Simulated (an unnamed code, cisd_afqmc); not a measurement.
Species: SiH, charge 0, doublet. SiH (SMILES [SiH], doublet).
B3LYP-D3(BJ)/def2-TZVP minimum from the unnamed code:
```xyz
2

Si     0.0000     0.0000    -0.1020
H      0.0000     0.0000     1.4276
```
Charge 0, spin multiplicity 2.

Atomisation energy term by term, kcal/mol (programs: unnamed code, cisd_afqmc). Radicals and triplets start from unrestricted determinants; spin-orbit coupling is neglected. Cores are frozen in correlated methods. Rows without X2C or -DK are non-relativistic. The Monte Carlo rows (phaseless AFQMC, CISD trial, step 0.005/hartree) carry one-sigma bars that omit the constraint's bias. Outlying blocks are dropped, and bars are widened where a walk drifts. Over all cases where full CI ran beside it in this data, AFQMC minus full CI had a median of +0.1 mEh and passed +0.4 mEh in a tenth of the cases. CBS(X,Y): correlation extrapolated as X^-3, Hartree-Fock from the larger set (Q,5: extrapolated as (X+1)exp(-9√X)). A bracket is a step between two methods taken in the basis named. '+ core + X2C': CCSD(T) terms for core correlation (cc-pwCVTZ, 1s frozen past Ne) and scalar relativity (cc-pVTZ-DK). Full CI freezes restricted core orbitals, also for open shells; the composite that ends in it estimates full CI at the basis-set limit. Where a partner has so few electrons that a lower coupled-cluster level is exact, that level stands in. The determinant of HSi ([SiH], doublet) is a saddle point of the SCF energy; a lower one exists, which strains HF and MP2.

```csv
term,basis,kcal/mol
Hartree-Fock,"CBS(cc-pV(Q+d)Z,cc-pV(5+d)Z)",52.63
CCSD correlation,"CBS(cc-pV(Q+d)Z,cc-pV(5+d)Z)",20.72
(T),"CBS(cc-pV(Q+d)Z,cc-pV(5+d)Z)",0.38
CCSDT(Q) - CCSD(T),cc-pV(5+d)Z,0.06
FCI - CCSDT(Q),cc-pV(T+d)Z,0.02
core correlation,cc-pwCVTZ,-0.01
scalar relativity,"X2C, cc-pVTZ-DK",-0.10
minus zero-point energy,"B3LYP-D3(BJ)/def2-TZVP, harmonic",-2.87
sum: D0,,70.8
```

The step beyond CCSD(T) by other levels: FCI in cc-pV(D+d)Z 0.09; CCSDTQ in cc-pV(D+d)Z 0.09; AFQMC/CISD in cc-pV(D+d)Z -0.05 ± 0.08; CCSDT(Q) in cc-pV(D+d)Z 0.09; FCI in cc-pV(T+d)Z 0.06; CCSDTQ in cc-pV(T+d)Z 0.04; AFQMC/CISD in cc-pV(T+d)Z 0.08 ± 0.12; CCSDT(Q) in cc-pV(T+d)Z 0.04; AFQMC/CISD in cc-pV(Q+d)Z 0.12 ± 0.10; CCSDT(Q) in cc-pV(Q+d)Z 0.05 kcal/mol.
